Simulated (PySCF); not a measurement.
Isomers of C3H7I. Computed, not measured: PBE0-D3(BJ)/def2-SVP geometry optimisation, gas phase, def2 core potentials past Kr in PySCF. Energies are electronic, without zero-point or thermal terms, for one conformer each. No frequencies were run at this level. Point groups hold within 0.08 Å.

Question: Rank from lowest to highest electronic energy at this level (kJ/mol).
A. `[CH3:1][CH2:2][CH2:3][I:4]` with C1–C2–C3–I4 66°
B. `CC(C)I` (isopropyl iodide)

Answer: B (0.0), A (6.0).

Neighbours about 10 kJ/mol apart or less (CC(C)I and CCCI) can change places with a better method, another conformer or zero-point energy.

| SMILES | E (Eh) | E rel (kJ/mol) | dipole (D) | point group | A, B, C (MHz) |
| --- | --- | --- | --- | --- | --- |
| CC(C)I | -416.02627 | 0.0 | 2.18 | Cs | 8041, 2166, 1803 |
| CCCI | -416.02397 | 6.0 | 2.00 | C1 | 10677, 1759, 1596 |

Question: As an exercise, what shares would exp(−E/RT) give at 2000 K from these electronic energies alone (no entropy, no degeneracies)?

Answer: RT = 16.629 kJ/mol: CC(C)I 59.0 %, CCCI 41.0 %.

Of two timed runs behind this (PBE0-D3(BJ)/def2-SVP geometry optimisation; inputs of 11 atoms), the shorter needed 32 s of wall time and the longer 33 s, on one thread of Arm Neoverse N1. The hosts were shared with other jobs, which can slow a run.
